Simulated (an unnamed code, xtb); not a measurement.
Species: KAu (charge 0, singlet). SMILES: [K][Au]

Atoms: K1, Au2. Bonds: K1-Au2.

Optimised bond lengths (Å) and angles (degrees) at several levels: GFN1-xTB with xtb; GFN2-xTB with xtb; PBE/def2-TZVP with the unnamed code; r2SCAN/def2-TZVP with the unnamed code; PBE0/def2-TZVP with the unnamed code; wB97X-V/def2-TZVP with the unnamed code; MP2/def2-TZVP with the unnamed code (frozen core, including K 3s3p and Au 5s5p; leaving K 3s3p uncorrelated tends to lengthen the bond).

```csv
coordinate,GFN1-xTB,GFN2-xTB,PBE/def2-TZVP,r2SCAN/def2-TZVP,PBE0/def2-TZVP,wB97X-V/def2-TZVP,MP2/def2-TZVP
K1-Au2,2.928,2.814,2.918,?,2.931,2.946,2.974
```

**Question.** Fill in the missing entries.

**Answer.** 
- K1-Au2, r2SCAN/def2-TZVP: 2.910
